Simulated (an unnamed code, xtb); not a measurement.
One start relaxed at several levels (xtb for GFN2-xTB, else the unnamed code in def2-TZVP with def2 ECPs; the unnamed code runs restricted): ZrI4 (intended: SMILES [I][Zr]([I])([I])[I]), every atom displaced at random, sigma 0.20 A.

```xyz
5

Zr     0.1465     0.2225     0.0408
I      0.1500     0.7076    -2.7828
I      0.5916     1.9698     1.3412
I     -2.4835    -1.1943     0.6887
I      1.5954    -1.7056     0.7120
```
Charge 0, spin multiplicity 1.

Bonds are judged by distance (1.2 times the sum of covalent radii, 1.32 for bridging hydrogen, 1.5 where pieces are held stiffly; atoms across a flat four-ring of two O, N, S or halogen bridges, and doubly bridged s-block atoms, are not joined).

```csv
level,first stationary point,lowering from it (kcal/mol),final structure,point group,I–Zr bonds (Å),lowest mode (cm⁻¹),"rough cost (core-s, shared machine)"
GFN2-xTB,minimum,0.0,same bonds,Td,2.792,31,-
PBE,minimum,0.0,same bonds,Td,2.694,42,200
PBE0,minimum,0.0,same bonds,Td,2.678,43,500
```
